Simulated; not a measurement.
Reaction (isomerisation): `OC(F)([SiH3])S` → `CO[SiH](F)S`

Computed with an electronic-structure code on PBE0-D4/def2-TZVP structures; ΔE is electronic, products minus reactants. CCSD(T)/CBS adds triple-zeta CCSD(T) − MP2 to the extrapolated MP2 energy (def2 sets, frozen cores). DFT in def2-TZVPP. B3LYP here is the variant with VWN-RPA as its local correlation; programs differ in this. Each species was taken in one conformer, which may not be the lowest.

`OC(F)([SiH3])S`:

```xyz
10

O    -0.888    0.242   -1.476
C    -0.239    0.454   -0.292
F     0.565    1.583   -0.387
Si    0.849   -1.063    0.135
S    -1.488    0.770    1.015
H    -1.508    0.968   -1.631
H     1.872   -1.255   -0.924
H     1.499   -0.774    1.436
H    -0.033   -2.249    0.240
H    -0.628    1.324    1.884
```

`CO[SiH](F)S`:

Z-matrix (Å, degrees):
```
C
O 1 1.415
H 1 1.094 2 111.2
H 1 1.090 2 107.9 3 119.4
H 1 1.095 2 111.2 3 -121.6
Si 2 1.623 1 124.4 3 59.9
S 6 2.109 2 108.5 1 -172.8
F 6 1.597 2 107.9 1 -51.2
H 6 1.477 2 113.7 1 66.3
H 7 1.345 6 92.9 2 42.9
```

CCSD(T)/CBS gives -416.8 kJ/mol.

Q: Another level gave -408.5 kJ/mol. Which?
A. ωB97X-V/def2-TZVPP
B. B2PLYP/def2-TZVPP
C. B3LYP/def2-TZVPP
D. PBE/def2-TZVPP

A: C. B3LYP -408.5, PBE -379.1, ωB97X-V -401.7, B2PLYP -416.8 kJ/mol.

Largest T1 diagnostic among the species: 0.013.

From PBE to PBE0 (25 % exact exchange), in def2-TZVPP and without D4, ΔE moves by −18.3 kJ/mol. The D4 term adds +3.1 kJ/mol with B3LYP and +1.4 kJ/mol with PBE0; it sums over pairs of atoms, weighted by their polarisabilities, and B3LYP, whose exchange is more repulsive, gets the larger term. In def2-TZVPP, CCSD(T) changes the Hartree–Fock value by +29.9 kJ/mol (the triples alone add +7.2 kJ/mol) and MP2 changes it by +15.6 kJ/mol.

CCSD(T)/CBS has its own doubt, a few kJ/mol and more with outer-core shells, so smaller differences from it don't rank the levels.

Wall-clock times of runs on species here (10 atoms): PBE0-D4/def2-TZVPP single point (2 runs), 2.5 to 3.2 s each; wB97X-V/def2-TZVPP single point (2 runs), 6.5 to 9 s each; PBE0-D4/def2-TZVP relaxation (2 runs), 22 to 60 s each; CCSD(T)/def2-TZVPP single point (2 runs), 95 s to 2 min each; PBE0-D4/def2-TZVP vibrational analysis, 2.4 min. They ran on 4 threads of Arm Neoverse V2 or Intel Xeon at 2.8 GHz. The hosts were shared, so the times are rough. The program was a development build.
